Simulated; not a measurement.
Cost and result up the ladder for SnH2Me(nBu) (C₅H₁₄Sn) (20 atoms). Charge 0, multiplicity 1. Geometry: r2SCAN-D4/def2-SVP.

Cartesian coordinates in Å:
```
C 2.509 1.876 -2.030
C -0.042 0.152 -0.242
C -0.778 -0.070 1.081
C -1.992 -1.003 0.979
C -1.651 -2.434 0.579
Sn 1.608 1.554 -0.094
H 1.024 3.049 0.531
H 2.787 0.935 0.999
H 3.326 2.608 -1.956
H 1.756 2.256 -2.736
H 2.915 0.931 -2.420
H -0.733 0.539 -1.012
H 0.373 -0.791 -0.636
H -0.078 -0.477 1.835
H -1.117 0.903 1.483
H -2.511 -1.011 1.954
H -2.713 -0.577 0.256
H -2.547 -3.074 0.575
H -1.209 -2.485 -0.429
H -0.927 -2.881 1.282
```

The program on 4 threads of Arm Neoverse V2 on a shared host. Times are rough, and most runs start from the orbitals of an earlier one. PBE0-D4/def2-TZVP serves as the yardstick here, not as an exact answer. Differences are given only for rows in sets of like size (and for xTB, whose basis is part of the method), since another set adds its own error. Binding counts from free atoms at the same level (C triplet, Sn triplet, H doublet; other spins of the atoms weren't run), without zero-point energy or a counterpoise term.

In the def2 sets Sn takes a core potential, while STO-3G treats all electrons; there is no spin–orbit coupling. B3LYP takes the VWN-RPA correlation. Correlated methods freeze 9 core orbitals; core or outer-core shells of Sn are correlated, in sets that lack core-valence functions. Another isomer (singlet) lies 0.48 eV lower at PBE0-D4/def2-TZVP; other spin states weren't run for this one.

Correlated methods converge slowly with the basis.

```tsv
level	functions	binding energy per atom (eV)	difference from PBE0-D4/def2-TZVP (eV)
PBE0-D4/def2-TZVP	289	3.78	0.00
PBE-D4/def2-TZVP (with forces)	289	3.81	0.03
PBE-D4/def2-SVP	166	3.83	–
HF/STO-3G	66	3.80	–
BHLYP-D4/def2-TZVP	289	3.70	-0.08
B3LYP-D4/def2-TZVP	289	3.77	-0.01
LDA (SPW92)/def2-TZVP	289	4.25	0.47
r2SCAN-D4/def2-TZVP	289	3.77	-0.01
MP2/def2-TZVP	289	3.65	-0.13
PBE0-D4/def2-SVP	166	3.81	–
```

**Question.** Estimate how long each takes.

**Answer.** HF/STO-3G 0.4 s; PBE-D4/def2-SVP 1.9 s; LDA (SPW92)/def2-TZVP 2 s; PBE0-D4/def2-SVP 2.6 s; PBE-D4/def2-TZVP (with forces) 4.1 s; BHLYP-D4/def2-TZVP 5.5 s; B3LYP-D4/def2-TZVP 5.5 s; MP2/def2-TZVP 6 s; PBE0-D4/def2-TZVP 6.5 s; r2SCAN-D4/def2-TZVP 7 s. On shared hardware such times vary by a factor of up to 3.
